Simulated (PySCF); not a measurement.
Computed structure and properties of Fr2(OH)2

System: Fr2(OH)2 (singlet); start: template (D2h). Method: PySCF 2.14.0, RKS PBE, Fr CRENBL with ECP78, O def2-SVP, H def2-SVP; non-relativistic Hamiltonian with scalar-relativistic core potentials where named; density fitting; no spin-orbit coupling.

Input of the relaxation:

```python
mol = gto.M(atom='''
Fr     0.00000     0.00000     2.34080
Fr    -0.00000    -0.00000    -2.34080
O      2.00180    -0.00000    -0.00000
H      2.96740    -0.00000    -0.00000
O     -2.00180     0.00000     0.00000
H     -2.96740     0.00000     0.00000''',
    basis={'Fr': 'CRENBL', 'O': 'def2-SVP', 'H': 'def2-SVP'},
    ecp={'Fr': 'CRENBL'},
    charge=0, spin=0)
mf = dft.RKS(mol, xc='PBE')
mf.grids.atom_grid = (50, 194)
mf = mf.density_fit()  # fitting sets: Fr AutoAux, O def2-universal-JKFIT, H def2-universal-JKFIT
mf.conv_tol = 1e-08; mf.max_cycle = 55
mf.kernel(dm0)  # dm0: converged density of the start geometry
# quasi-Newton relaxation in Cartesian coordinates to a largest gradient under 0.00045 Eh/bohr, steps kept in the point group
```

Run from Python with OMP_NUM_THREADS=2; the lines above give its settings. Where DIIS fails, smearing, a level shift and second-order steps follow.
It took 31 s on 2 threads of Intel(R) Xeon(R) Platinum 8488C (Sapphire Rapids), on a shared host, from the converged density of the start.

Course of the relaxation:

| step | energy above end (eV) | largest force component within the symmetry (eV/Å) |
| --- | --- | --- |
| 0 | 0.6173 | 1.400 |
| 1 | 0.5052 | 1.062 |
| 2 | 0.1751 | 1.415 |
| 3 | 0.0446 | 1.352 |
| 4 | 0.0089 | 0.623 |
| 5 | 0.0000 | 0.091 |
| 6 | 0.0000 | 0.011 |

Relaxed geometry (D2h):

```xyz
6

Fr    0.0000    0.0000    2.1354
Fr    0.0000    0.0000   -2.1354
O     1.7083    0.0000    0.0000
H     2.6842    0.0000    0.0000
O    -1.7083    0.0000    0.0000
H    -2.6842    0.0000    0.0000
```

```
    contact      Å
Fr1–O3 (OH)  2.735
Fr1–O5 (OH)  2.735
```

On the finer grid (75, 302):

The HOMO is -3.64 eV. The LUMO is -0.96 eV and the dipole about the centre of mass is 0.00 D. The set of Mulliken populations of Fr1 outside the core potential is s 2.35, p 5.89, d 0.31 and the D3(BJ) dispersion energy (not in the energies) is -0.094 eV.

```tsv
atom	Mulliken (e)	Löwdin (e)	spin (e)
Fr1	0.45	0.33	0.00
Fr2	0.45	0.33	0.00
O3	-0.57	-0.38	0.00
H4	0.13	0.05	0.00
O5	-0.57	-0.38	0.00
H6	0.13	0.05	0.00
```

On the grid (50, 194), as all that follows. Harmonic modes: a minimum; lowest 68 cm⁻¹ (negative: unstable), highest 3707 cm⁻¹, zero-point energy 0.602 eV.

Taking off one OH (charge -1, singlet; the rest: singlet) in vacuum, both parts rigid, costs 7.95 eV; the small basis without counterpoise inflates it. Most of it is the attraction of opposite charges; other ways to part are cheaper, and one spin state was tried for the rest.

Rigid scan of OH along the line from its metal:

| distance to O3 (Å) | energy (eV) |
| --- | --- |
| 2.43 | 0.243 |
| 2.53 | 0.096 |
| 2.63 | 0.022 |
| 2.73 | 0.000 |
| 2.83 | 0.014 |
| 2.93 | 0.051 |
| 3.13 | 0.165 |
| 3.43 | 0.375 |
| 3.83 | 0.659 |
| 4.33 | 1.028 |

One start shape was tried, so this needn't be the lowest isomer.
